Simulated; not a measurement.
Values are calculated unless marked as measured or tabulated.
Fm3+, configuration [Xe] 4f14 5d10 5f11 6p6 6f2 (not the ground configuration). Level of theory: Dirac Kohn-Sham, SOGGA, spin-unpolarised, spherical densities, point nucleus; open shells are shared between the two j in proportion to 2j + 1 (a radial shooting solver on a logarithmic mesh with Libxc functionals).

X-ray form factor f0, the Fourier transform of the density (f0(0) = 97):

sin(theta)/lambda (1/angstrom)  f0 (electrons)
0.05                                    95.682
0.1                                     92.547
0.15                                    88.750
0.2                                     84.649
0.25                                    80.309
0.3                                     75.898
0.4                                     67.620
0.5                                     60.601
0.6                                     54.783
0.8                                     45.787
1                                       39.198
1.25                                    32.999
1.5                                     28.014
2                                       20.407

Cost: the run behind this took 0.31 s on one thread (processor not recorded).
